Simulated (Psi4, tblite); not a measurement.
Two rigid molecules brought together: CHF3 ··· C4H4S (SMILES FC(F)F and c1ccsc1). Monomers: optimised at B3LYP-D3(BJ) (def2-TZVP), held rigid. Orientation: lowest of the rigid-body minima from ten starts at GFN2-xTB. R is the distance of the centres of mass, along which the second monomer moves.

Methods: GFN2-xTB (tblite); SAPT0/jun-cc-pVDZ, frozen core (Psi4).

Interaction energies in kJ/mol; the last columns give the difference from SAPT0:

```tsv
R / Å	GFN2-xTB	SAPT0/jun-cc-pVDZ	GFN2-xTB − SAPT0/jun-cc-pVDZ
3.12	9.52	34.28	-24.76
3.30	-4.29	9.85	-14.14
3.51	-10.17	-3.79	-6.38
3.71	-11.28	-8.98	-2.30
3.95	-10.46	-10.52	0.06
4.07	-9.73	-10.38	0.64
4.42	-7.45	-8.72	1.27
4.70	-5.83	-7.14	1.31
5.25	-3.49	-4.67	1.18
5.90	-1.91	-2.91	1.00
6.94	-0.78	-1.51	0.72
8.24	-0.30	-0.76	0.45
```

GFN2-xTB is furthest from SAPT0/jun-cc-pVDZ at 3.12 (-24.76 kJ/mol, below); its mean absolute difference over the points is 4.52 kJ/mol.
